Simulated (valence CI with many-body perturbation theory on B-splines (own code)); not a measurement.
# Mc84+: electric-dipole lines

Computed by valence CI with perturbative core correlation (CI+MBPT): three valence electrons over a frozen Dirac-Fock core [Ar] 3d10, a basis of 11 s, 11 p, 10 d, 8 f, 5 g, 2 h functions for each j, with the one-electron correlation potential Σ1 (screened to all orders), the two-electron term Σ2, the three-electron term Σ3, Breit, model QED; selected single and double excitations, second order for the rest, scaled by the run's own slope (own B-spline code, finite nucleus).

No measured spectrum was set against this ion. As an estimate, large intervals hold to a few tenths of a per cent, small ones and those within an open d or f shell to about a per cent. The list stops below the first excitations out of the core. The start configuration was taken from a lighter ion of the sequence.

Lines 101 to 150 of 600 in falling wavelength, among levels below 3384.4 eV, chosen from the strongest by gf and those to the six lowest levels. Wavelengths and rates use the calculated energies. Electric multipoles are in the length gauge, E1 and E2 with the static RPA response of the core. Weak lines are less certain than strong ones. Lines between different terms over intervals too small for the method are left out, as are lines whose strength nearly cancels. Where a level lies close to another of its J and parity, the split of strength between their lines is uncertain. The highest levels of a list are the least certain.

Levels are named by their leading jj configuration (3d3/2^4 stands for four electrons in 3d with j = 3/2), which in mixed levels can hold well under half, so a name can repeat and another be missing. Letters in brackets count levels of one name in rising energy.

| λ vac (Å) | Upper | Lower | A (s⁻¹) | log gf | Branch % |
| --- | --- | --- | --- | --- | --- |
| 47.05 | (4p1/2 4d3/2^2) J=5/2 | (4p1/2 4p3/2 4d3/2) J=5/2 [b] | 1.90e+10 | -1.42 | 0.1 |
| 46.79 | (4p1/2 4d3/2^2) J=5/2 | (4p1/2 4p3/2 4d3/2) J=3/2 [b] | 1.67e+10 | -1.48 | 0.1 |
| 46.31 | (4s 4p1/2 4d3/2) J=3/2 [a] | (4s 4p1/2 4p3/2) J=3/2 [b] | 5.94e+10 | -1.12 | 3.0 |
| 46.04 | (4s 4p3/2 4f5/2) J=5/2 [a] | (4s 4p3/2 4d5/2) J=3/2 [b] | 6.12e+09 | -1.93 | 0.0 |
| 45.10 | (4p1/2 4p3/2 4d3/2) J=3/2 [a] | (4p1/2 4p3/2^2) J=1/2 | 2.74e+10 | -1.48 | 0.1 |
| 44.97 | (4p1/2 4p3/2 4d3/2) J=1/2 [a] | (4p1/2 4p3/2^2) J=1/2 | 2.68e+10 | -1.79 | 0.1 |
| 44.66 | (4s 4p3/2 4d3/2) J=1/2 [a] | (4s 4p3/2^2) J=3/2 | 2.62e+10 | -1.81 | 0.1 |
| 44.60 | (4s 4d3/2^2) J=3/2 | (4s 4p3/2 4d3/2) J=1/2 [b] | 1.57e+10 | -1.73 | 0.0 |
| 44.53 | (4s 4p3/2 4d3/2) J=5/2 [a] | (4s 4p3/2^2) J=3/2 | 1.86e+10 | -1.48 | 0.0 |
| 44.42 | (4s 4d3/2 4d5/2) J=3/2 [a] | (4s 4p3/2 4d5/2) J=5/2 [b] | 1.05e+10 | -1.90 | 0.0 |
| 44.11 | (4s 4p3/2 4f5/2) J=7/2 [a] | (4s 4p3/2 4d5/2) J=7/2 [b] | 4.95e+09 | -1.94 | 0.0 |
| 44.03 | (4s 4d3/2^2) J=3/2 | (4s 4p3/2 4d3/2) J=5/2 [b] | 4.23e+10 | -1.31 | 0.0 |
| 44.00 | (4s 4p3/2 4d3/2) J=3/2 [a] | (4s 4p3/2^2) J=1/2 | 1.64e+10 | -1.72 | 0.0 |
| 43.97 | (4s 4d3/2 4d5/2) J=7/2 [b] | (4s 4p3/2 4d5/2) J=5/2 [b] | 6.72e+09 | -1.81 | 0.0 |
| 43.89 | (4s 4p3/2 4d3/2) J=1/2 [a] | (4s 4p3/2^2) J=1/2 | 2.02e+10 | -1.93 | 0.0 |
| 43.58 | (4s 4d3/2 4d5/2) J=3/2 [a] | (4s 4p3/2 4d5/2) J=3/2 [b] | 1.22e+10 | -1.86 | 0.0 |
| 43.56 | (4s 4p1/2 4d3/2) J=5/2 | (4s 4p1/2 4p3/2) J=3/2 [b] | 1.81e+10 | -1.51 | 11.8 |
| 43.52 | (4s 4p3/2 4f5/2) J=5/2 [a] | (4s 4p3/2 4d5/2) J=7/2 [b] | 1.06e+10 | -1.74 | 0.0 |
| 43.41 | (4p1/2 4p3/2 4d3/2) J=5/2 [a] | (4p1/2 4p3/2^2) J=5/2 | 8.44e+10 | -0.84 | 0.3 |
| 43.40 | (4s 4d3/2 4d5/2) J=5/2 [a] | (4s 4p3/2 4d5/2) J=3/2 [b] | 1.22e+10 | -1.69 | 0.0 |
| 43.23 | (4s 4p3/2 4f5/2) J=9/2 | (4s 4p3/2 4d5/2) J=7/2 [b] | 5.70e+09 | -1.80 | 0.0 |
| 43.13 | (4s 4d3/2^2) J=3/2 | (4s 4p3/2 4d3/2) J=3/2 [b] | 1.33e+10 | -1.83 | 0.0 |
| 43.10 | (4s 4p1/2 4d3/2) J=3/2 [a] | (4s 4p1/2 4p3/2) J=5/2 | 2.02e+10 | -1.65 | 1.0 |
| 42.88 | (4p1/2 4d3/2^2) J=5/2 | (4p1/2 4p3/2 4d3/2) J=7/2 | 4.07e+10 | -1.17 | 0.3 |
| 42.77 | (4s 4p1/2 4f5/2) J=5/2 [a] | (4s 4p1/2 4d5/2) J=5/2 [b] | 1.33e+10 | -1.66 | 0.7 |
| 42.73 | (4p1/2 4p3/2 4d3/2) J=3/2 [a] | (4p1/2 4p3/2^2) J=5/2 | 5.25e+10 | -1.24 | 0.1 |
| 42.36 | (4p1/2 4p3/2 4d3/2) J=3/2 [a] | (4p1/2 4p3/2^2) J=3/2 | 5.34e+10 | -1.24 | 0.1 |
| 42.25 | (4p1/2 4p3/2 4d3/2) J=1/2 [a] | (4p1/2 4p3/2^2) J=3/2 | 3.99e+10 | -1.67 | 0.1 |
| 42.06 | (4s 4p3/2 4f5/2) J=7/2 [a] | (4s 4p3/2 4d5/2) J=7/2 [a] | 5.68e+09 | -1.92 | 0.0 |
| 41.94 | (4s 4p3/2 4f5/2) J=5/2 [a] | (4s 4p3/2 4d5/2) J=3/2 [a] | 1.20e+10 | -1.72 | 0.1 |
| 41.90 | (4p1/2 4d3/2^2) J=1/2 | (4p1/2 4p3/2 4d3/2) J=1/2 [b] | 7.83e+10 | -1.38 | 0.2 |
| 41.81 | (4s 4d3/2 4d5/2) J=3/2 [b] | (4s 4p3/2 4d5/2) J=5/2 [b] | 1.18e+10 | -1.91 | 0.0 |
| 41.77 | (4p1/2 4d3/2^2) J=5/2 | (4p1/2 4p3/2 4d3/2) J=3/2 [a] | 5.22e+10 | -1.09 | 0.4 |
| 41.63 | (4p1/2 4p3/2 4d3/2) J=7/2 | (4p1/2 4p3/2^2) J=5/2 | 2.31e+10 | -1.32 | 0.1 |
| 41.45 | (4p1/2^2 4d3/2) J=3/2 | (4p1/2^2 4p3/2) J=3/2 | 1.05e+11 | -0.97 | 23.1 |
| 41.44 | (4p1/2 4d3/2^2) J=1/2 | (4p1/2 4p3/2 4d3/2) J=3/2 [b] | 4.71e+10 | -1.62 | 0.1 |
| 41.29 | (4s 4d3/2^2) J=5/2 | (4s 4p3/2 4d3/2) J=3/2 [b] | 3.99e+10 | -1.21 | 0.0 |
| 41.20 | (4s 4d3/2 4d5/2) J=7/2 [a] | (4s 4p3/2 4d5/2) J=7/2 [b] | 2.57e+10 | -1.28 | 0.1 |
| 41.15 | (4s 4d3/2 4d5/2) J=5/2 [a] | (4s 4p3/2 4d5/2) J=7/2 [b] | 2.06e+10 | -1.50 | 0.1 |
| 41.14 | (4p1/2 4d3/2^2) J=5/2 | (4p1/2 4p3/2 4d3/2) J=5/2 [a] | 6.97e+10 | -0.97 | 0.5 |
| 41.08 | (4p1/2 4d3/2^2) J=3/2 | (4p1/2 4p3/2 4d3/2) J=1/2 [b] | 3.01e+10 | -1.52 | 0.0 |
| 40.92 | (4s 4d3/2 4d5/2) J=7/2 [b] | (4s 4p3/2 4d5/2) J=7/2 [b] | 1.46e+10 | -1.53 | 0.0 |
| 40.85 | (4s 4d3/2^2) J=1/2 | (4s 4p3/2 4d3/2) J=1/2 [b] | 3.80e+10 | -1.72 | 0.0 |
| 40.85 | (4s 4p3/2 4f5/2) J=7/2 [a] | (4s 4p3/2 4d5/2) J=5/2 [a] | 1.35e+10 | -1.57 | 0.1 |
| 40.83 | (4p1/2 4d3/2^2) J=3/2 | (4p1/2 4p3/2 4d3/2) J=5/2 [b] | 7.21e+10 | -1.14 | 0.1 |
| 40.75 | (4s 4p3/2 4f5/2) J=5/2 [b] | (4s 4p3/2 4d5/2) J=5/2 [b] | 1.95e+10 | -1.54 | 0.0 |
| 40.71 | (4s 4p1/2 4d3/2) J=5/2 | (4s 4p1/2 4p3/2) J=5/2 | 7.43e+10 | -0.96 | 48.7 |
| 40.71 | (4s 4p1/2 4d3/2) J=3/2 [a] | (4s 4p1/2 4p3/2) J=3/2 [a] | 2.15e+10 | -1.67 | 1.1 |
| 40.64 | (4p1/2 4d3/2^2) J=3/2 | (4p1/2 4p3/2 4d3/2) J=3/2 [b] | 4.37e+10 | -1.36 | 0.1 |
| 40.58 | (4s 4p1/2 4d3/2) J=1/2 | (4s 4p1/2 4p3/2) J=1/2 | 4.59e+10 | -1.64 | 0.1 |

The calculation behind this needed 81 s on one thread of Arm Neoverse V1. The host was shared with other jobs, which can slow a run.
